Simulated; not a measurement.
MgMe(SeMe) (C2H6MgSe). Charge 0, multiplicity 1. Geometry PBE0-D4/def2-SVP, basis def2-TZVP.

```csv
run,HOMO (eV),LUMO (eV)
A,-7.38,-0.20
B,-5.73,-1.27
C,-5.04,-1.59
D,-8.26,0.27
E,-6.13,-0.92
F,-8.55,1.16
```

HSE06 is defined as in plane-wave codes, on full-range PBE exchange.

Problem. The runs used CAM-B3LYP, HF, HSE06, PBE, PBE0, ωB97M-V. Estimate which is which.

Solution. A CAM-B3LYP (range-separated); B HSE06 (range-separated); C PBE (0 % exact exchange); D ωB97M-V (range-separated); E PBE0 (25 % exact exchange); F HF (100 % exact exchange). Exact exchange lowers occupied and raises empty levels; among semilocal functionals meta-GGAs tend to open the gap a little, and such runs are hard to tell apart. The gap grows from 3.46 eV (PBE) to 9.71 eV (HF).

Cost: 6 timed runs behind this (inputs of 10 atoms) needed 1.6 to 7 s of wall time each (median 2.3 s), on 4 threads of Arm Neoverse V2. The hosts were shared, so the times are rough. The program was a development build.
